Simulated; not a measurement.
Input (CCSD(T,full)/cc-pwCVTZ):
A basis named .json is the Basis Set Exchange file of that set.

Input:
```yaml
crystal:
  periodic: [false, false, false]
  atoms:
    - {symbol: B, position_ang: [-0.22499688, -0.01005670, -1.34691142]}
    - {symbol: H, position_ang: [-0.33436384, 1.04036341, -1.88677077]}
    - {symbol: H, position_ang: [-0.29447598, -1.06847070, -1.87768832]}
    - {symbol: C, position_ang: [0.01701803, 0.00076066, 0.10187596]}
    - {symbol: O, position_ang: [0.20646451, 0.00922835, 1.23597005]}
basis:
  gaussian:
    orbitals: cc-pwCVTZ.json
magnetization: {spin_polarized: true, initial_magnetization: 1}
correlation: {method: ccsd_t, frozen_orbitals: {B: 0, C: 0, H: 0, O: 0}}
```

Output:

```
Functional definition: HF
integrals: 0.66 GiB planned
927 factors; integrals over basis functions are off by at most 1.3e-3 eV
mean field: 0.42 GiB planned
mean field evaluation 1: about -3769.7844 eV, gradient 1.8e1 eV
mean field evaluation 2: about -3769.7877 eV, gradient 1.8e1 eV
mean field evaluation 4: about -3771.3772 eV, gradient 2.8e0 eV
mean field evaluation 8: about -3771.4326 eV, gradient 6.5e-3 eV
mean field evaluation 16: about -3771.4266 eV, gradient 2.8e-1 eV
mean field evaluation 32: about -3769.0316 eV, gradient 5.3e-3 eV
mean field -3771.43255823 eV, -138.5975901461 hartree, gradient 7.7e-6 eV, S^2 0.764246; 1 other end points of the search recorded, 0 dependent functions left out
determinant -3771.43255823 eV, -138.5975901461 hartree, with singles and doubles -3788.71004149 eV, -139.2325259447 hartree
determinant -3769.03157635 eV, -138.5093556896 hartree, with singles and doubles -3786.10345571 eV, -139.1367356844 hartree
reference -3771.43255823 eV, -138.5975901461 hartree; 11, 10 occupied and 146, 147 virtual orbitals, 927 factors
second order -16.70941832 eV of doubles, -0.00000000 eV of singles
coupled cluster: 1.55 GiB planned
cycle   1  -17.22922403 eV  change    -3.9e0 eV  update   2.4e-2
cycle   2  -17.29179087 eV  change   -6.3e-2 eV  update   5.4e-3
cycle   3  -17.28720685 eV  change    4.6e-3 eV  update   2.5e-3
cycle   4  -17.28918135 eV  change   -2.0e-3 eV  update   1.0e-3
cycle   5  -17.28908919 eV  change    9.2e-5 eV  update   5.4e-4
cycle   6  -17.28929564 eV  change   -2.1e-4 eV  update   2.3e-4
cycle   7  -17.28941722 eV  change   -1.2e-4 eV  update   8.9e-5
cycle   8  -17.28946177 eV  change   -4.5e-5 eV  update   2.6e-5
cycle   9  -17.28943920 eV  change    2.3e-5 eV  update   1.1e-5
perturbative correction -0.64631038 eV, -0.0237514682 hartree
Total energy: -3789.36830780 eV, -139.2567167856 hartree
```

It need not be the lowest isomer of its formula.
